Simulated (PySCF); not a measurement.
A side-by-side comparison of computed properties.

First species: C5H12O2Si.
SMILES: `C=CO[SiH2]OC(C)C`

Second species: Cu(py)(NH2), C5H7CuN2 (singlet state).
SMILES: `[NH2][Cu]<-[n]1ccccc1`

Levels: CAM-B3LYP/def2-SVPD for HOMO energy, LUMO energy, HOMO–LUMO gap and static isotropic polarisability; TDDFT CAM-B3LYP/def2-SVPD for lowest singlet excitation; TDA CAM-B3LYP/def2-SVPD for lowest triplet excitation (Tamm–Dancoff). Geometries: PBE0-D3(BJ)/def2-SVP. Each structure is a single optimised conformer of the isolated species, non-relativistic unless stated. Electronic properties by PySCF.

The conformers computed, where there is a choice (atom-mapped SMILES and torsion angles):
- `[CH2:1]=[CH:2][O:3][SiH2:4][O:5][CH:6]([CH3:7])[CH3:8]`: C1–C2–O3–Si4 -8°, C2–O3–Si4–O5 -175°, O3–Si4–O5–C6 61°, Si4–O5–C6–C7 98°

Values for the first species:

* HOMO energy: -8.31 eV
* LUMO energy: 1.23 eV
* HOMO–LUMO gap: 9.54 eV
* Lowest singlet excitation: 6.64 eV
* Lowest triplet excitation (Tamm–Dancoff): 4.29 eV
* Static isotropic polarisability: 94.7 au

**Question.** Estimate the same properties for the second species, and the change in each.

**Answer.** 
```tsv
property	first	second	second less first
HOMO energy	-8.31 eV	-6.23 eV	+2.08 eV
LUMO energy	1.23 eV	-0.93 eV	-2.16 eV
HOMO–LUMO gap	9.54 eV	5.30 eV	-4.24 eV
lowest singlet excitation	6.64 eV	3.11 eV	-3.53 eV
lowest triplet excitation (Tamm–Dancoff)	4.29 eV	2.87 eV	-1.42 eV
static isotropic polarisability	94.7 au	101.1 au	+6.4 au
```

On the first: The principal polarisabilities are 80.3, 88.4 and 115.4 au; their mean is the isotropic value. The polarisability is 14.03 Å³ as a volume (1 au = 0.148185 Å³), or 1.32 au for each of the 72 electrons.

On the second: In wavenumbers S1 is 25000 cm⁻¹ (1 eV = 8065.54 cm⁻¹). 1 of the 15 computed singlets lies in the visible range (750 to 380 nm, 1.65 to 3.26 eV), with an oscillator strength of 0.042.

Of two timed runs behind this (TDDFT CAM-B3LYP/def2-SVPD; inputs of 15 to 20 atoms), the shorter took 1.8 min of wall time and the longer 4.5 min, on one thread of Arm Neoverse N1 or Arm Neoverse V1. The hosts were shared with other jobs, which can slow a run.
